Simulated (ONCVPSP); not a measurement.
# astatine (At): excitation energies, all-electron against ONCV

| Quantity | Value |
| --- | --- |
| Element | At (Z = 85) |
| Generator | ONCVPSP 4.0.1 |
| Type | optimised norm-conserving Vanderbilt (ONCV) |
| Functional | PBEsol |
| Relativity | scalar-relativistic |
| Frozen core | [Xe] 4f14 |
| Valence charge | 17 |
| Reference configuration | 5d10 6s2 6p5 |
| Partial waves | 6s: rc 1.85 bohr, ncon 4, nbas 8, qcut 3.1 1/bohr, 3 projectors, debl 3.1 Ha; 6p: rc 2.20 bohr, ncon 5, nbas 9, qcut 3.8 1/bohr, 2 projectors, debl 3.8 Ha; 5d: rc 1.85 bohr, ncon 4, nbas 9, qcut 8.9 1/bohr, 2 projectors, debl 3.8 Ha |
| Local potential | polynomial inside 1.20 bohr (lpopt 2, dvloc0 6 Ha) |
| Core correction | Teter function, fcfact 5.25, rcfact 1.45 |

Energies are relative to the spin-unpolarised reference configuration 5d10 6s2 6p5; without spin polarisation the order of configurations can differ from experiment.

Task: Give the all-electron excitation energy and the error of the potential for: 5d10 6s2 6p4; 5d10 6s2 6p3; 5d10 6s2 6p2; 5d10 6s2 6p4.5.

Result:

```csv
valence configuration,charge,ΔE all-electron (eV),error AE − PS (meV)
5d10 6s2 6p4,+1,10.520,-4.7
5d10 6s2 6p3,+2,29.276,-12
5d10 6s2 6p2,+3,56.973,-21
5d10 6s2 6p4.5,+0.5,4.282,-2.0
```

Time and hardware: the ONCVPSP run behind this took 7.2 s of wall time on one thread (processor not recorded).
